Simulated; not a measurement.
Molecule: bifluoride, HF₂, net charge -1, singlet state. It need not be the lowest isomer of its formula. 
Structure (B3LYP-D3(BJ)/def2-TZVP minimum search):
```xyz
3

F      0.0000     0.0000    -1.1497
H      0.0000     0.0000     0.0000
F      0.0000     0.0000     1.1497
```
Charge -1, spin multiplicity 1.

Quantity: vertical ionisation energy (to the doublet state of charge +0; each state is the SCF solution reached for its spin), in eV. Cores are frozen in the correlated levels unless marked. UHF or UKS for open shells. Spin-orbit coupling is left out. No relativistic terms. Anions need diffuse functions: aug- sets have them; def2-D sets add few. CBS marks a two-point X^-3 extrapolation of the correlation energy; Hartree-Fock from the larger set.

```json
[
 {"level": "SVWN5/def2-TZVPD", "program": "unnamed code", "vertical ionisation energy (eV)": "5.75"},
 {"level": "B3LYP/def2-TZVPD", "program": "unnamed code", "vertical ionisation energy (eV)": "5.93"},
 {"level": "BHLYP/def2-TZVPD", "program": "unnamed code", "vertical ionisation energy (eV)": "(withheld)"},
 {"level": "wB97X-V/def2-TZVPD", "program": "unnamed code", "vertical ionisation energy (eV)": "6.02"},
 {"level": "CCSD/aug-cc-pVTZ", "program": "unnamed code", "vertical ionisation energy (eV)": "(withheld)"},
 {"level": "CCSD/def2-QZVPPD", "program": "unnamed code", "vertical ionisation energy (eV)": "6.20"},
 {"level": "CCSD(T)/CBS(def2-TZVPPD,def2-QZVPPD)", "program": "unnamed code", "vertical ionisation energy (eV)": "(withheld)"}
]
```

Q: Complete the blanks.

A: 
- BHLYP/def2-TZVPD, vertical ionisation energy (eV): 5.90
- CCSD/aug-cc-pVTZ, vertical ionisation energy (eV): 6.17
- CCSD(T)/CBS(def2-TZVPPD,def2-QZVPPD), vertical ionisation energy (eV): 6.34
